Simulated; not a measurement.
All-electron atom: Lr71+ in [Ar] 3d10 4s2 4p2. Method: Dirac Kohn-Sham, relativistic LDA (MacDonald-Vosko exchange, VWN5 correlation), spin-unpolarised, spherical densities, finite nucleus; open shells fill j = l - 1/2 first; Fermi nuclear charge, rms radius 5.95 fm (estimated from 0.836 A^(1/3) + 0.57 fm); computed with a radial shooting solver on a logarithmic mesh with Libxc functionals.

Radial electron density D(r) = 4 pi r^2 rho(r):

| r (bohr) | D(r) (e/bohr) |
|---|---|
| 0.000784 | 32.28 |
| 0.0009966 | 42.75 |
| 0.001257 | 55.37 |
| 0.001598 | 71.18 |
| 0.002015 | 89.03 |
| 0.002562 | 109.5 |
| 0.00323 | 130.0 |
| 0.004107 | 149.5 |
| 0.005179 | 163.9 |
| 0.006584 | 171.1 |
| 0.008303 | 169.0 |
| 0.01056 | 159.1 |
| 0.01331 | 148.5 |
| 0.01692 | 146.5 |
| 0.02134 | 159.6 |
| 0.02713 | 183.3 |
| 0.03421 | 197.8 |
| 0.04349 | 186.8 |
| 0.05485 | 161.0 |
| 0.06973 | 152.9 |
| 0.08864 | 171.9 |
| 0.1118 | 172.2 |
| 0.1421 | 124.3 |
| 0.1792 | 69.47 |
| 0.2278 | 38.68 |
| 0.2873 | 19.82 |
| 0.3653 | 5.388 |
| 0.4606 | 0.6229 |
| 0.5856 | 0.02077 |
| 0.7385 | 0.0001927 |

D(r) has 3 maxima, at r = 0.00702, 0.0353, 0.101 bohr, and minima at 0.0156, 0.0654 bohr, inside which lie 2.17, 10.80 electrons.

Cost: the calculation behind this took 0.07 s of wall time on one thread (processor not recorded).
